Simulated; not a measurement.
Consider the formal hydrolysis of a B–C bond: `BC1(B)C[SiH2]1` + H₂O → `BO` + `BC1C[SiH2]1`.

Computed with an electronic-structure code on PBE0-D4/def2-TZVP structures; ΔE is electronic, products minus reactants. CCSD(T)/CBS is the MP2 limit (def2-TZVPP, def2-QZVPP) plus CCSD(T) − MP2 in def2-TZVPP, frozen cores. This one scheme is used for every species. Functionals use def2-TZVPP.

| level | ΔE (kcal/mol) |
| --- | --- |
| B2PLYP | -25.3 |
| HF/def2-TZVPP | -25.3 |

Question: What does CCSD(T)/CBS give? (An estimate is asked.)

Answer: The calculation gave: -22.1 kcal/mol. The listed levels differ from it by -3.2, -3.2 kcal/mol.

Largest T1 diagnostic among the species: 0.014.

The D4 term adds +2.1 kcal/mol with B3LYP and +1.2 kcal/mol with PBE0; it sums over pairs of atoms, weighted by their polarisabilities, and B3LYP, whose exchange is more repulsive, gets the larger term. In def2-TZVPP, CCSD(T) changes the Hartree–Fock value by +2.0 kcal/mol (the triples alone add +0.2 kcal/mol) and MP2 changes it by +3.1 kcal/mol. From PBE to PBE0 (25 % exact exchange), in def2-TZVPP and without D4, ΔE moves by +1.0 kcal/mol.

B3LYP here is the variant with VWN-RPA as its local correlation; programs differ in this.

CCSD(T)/CBS has its own doubt, a few kJ/mol and more with outer-core shells, so smaller differences from it don't rank the levels.

Wall-clock times of runs on species here (3 to 13 atoms): PBE0-D4/def2-TZVPP single point (4 runs), 0.2 to 4.2 s each; CCSD(T)/def2-TZVPP single point (4 runs), 0.3 s to 7.6 min each. They ran on 2 to 4 threads of Arm Neoverse V1 or Arm Neoverse V2 (where recorded). Some hosts were shared, so the times are rough. The program was a development build.
